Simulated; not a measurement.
Polarisabilities and homonuclear dispersion coefficients (atomic units). Level of theory: scalar-relativistic Kohn-Sham, LB94 model potential, spin-polarised, spherical densities, finite nucleus; open shells are filled with parallel spins first (spin-orbit coupling, left out, can overturn this in heavy ions); Fermi nuclear charge, rms radius of each element as measured or else 0.836 A^(1/3) + 0.57 fm (a radial shooting solver on a logarithmic mesh with Libxc functionals). Response by self-consistent Sternheimer equations with the Hartree and adiabatic LDA kernel, the relativistic mass of each level held fixed and spin-orbit coupling left out. For heavy and open-shell atoms this level of theory can miss by tens of per cent. "Uncoupled" leaves out the induced potential. Quadrupole and octupole values are given only where no p, d or f shell is open.

species,configuration,alpha1 (bohr^3),"alpha1, uncoupled",alpha2 (bohr^5),alpha3 (bohr^7),C6,C8,recommended alpha1
Bh+,[Rn] 5f14 6d4 7s2,28.06,54.08,-,-,294.5,-,-
Ho2+,[Xe] 4f11,7.542,17.03,-,-,40.34,-,-
In+,[Kr] 4d10 5s2,19.48,37.52,90.52,815.5,126.9,3393,-
Fe,[Ar] 3d6 4s2,45.83,81.85,-,-,360.8,-,62 +/- 4
F3+,[He] 2s2 2p2,0.9450,1.381,-,-,0.8372,-,-
Lr,[Rn] 5f14 7s2 7p1,164.1,189.7,-,-,2243,-,320 +/- 20
Ge3+,[Ar] 3d10 4s1,5.144,6.886,9.400,37.66,12.00,140.4,-
I,[Kr] 4d10 5s2 5p5,31.32,51.05,-,-,332.5,-,32.9 +/- 1.3

Recommended values: Schwerdtfeger and Nagle, table of static dipole polarisabilities (2023 update), measured or computed.

Run times: 8 timed runs behind this took 0.2 to 4.9 s of wall time each (median 1.2 s), on one thread (processor not recorded).
